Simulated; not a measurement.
Polarisability of neutral actinium, [Rn] 6d1 7s2, at imaginary frequency. Calculated with a radial shooting solver on a logarithmic mesh with Libxc functionals: scalar-relativistic Kohn-Sham, exchange-only LDA, spin-unpolarised, spherical densities, finite nucleus; Fermi nuclear charge, rms radius 5.6697 fm. Response by self-consistent Sternheimer equations with the Hartree and adiabatic exchange-only LDA kernel, the relativistic mass of each level held fixed and spin-orbit coupling left out.

w (hartree)  alpha1(iw) (bohr^3)
0.00266                    215.5
0.0143                     207.5
0.0360                     182.2
0.0697                     145.3
0.118                      102.8
0.186                      65.86
0.280                      40.53
0.413                      24.99
0.605                      15.55
0.892                      9.506
1.35                       5.504
2.12                       2.929
3.59                       1.374
6.94                      0.5010
17.5                      0.1128

Static values: alpha1 = 215.9 bohr^3 (31.99 angstrom^3; uncoupled 467.0). C6 = 3952, triple-dipole C9 = 574100 atomic units. One-pole (London) frequency 4 C6 / (3 alpha1^2) = 0.113 hartree, against 0.055 for minus the highest occupied eigenvalue. Recommended static value: 203 bohr^3 (Schwerdtfeger and Nagle, 2023 table).

Beside tabulated values, note that spin-unpolarised runs miss the spin-polarisation part of the exchange energy of open shells.

Run time: the run behind this took 0.97 s (wall time) on one thread (processor not recorded).
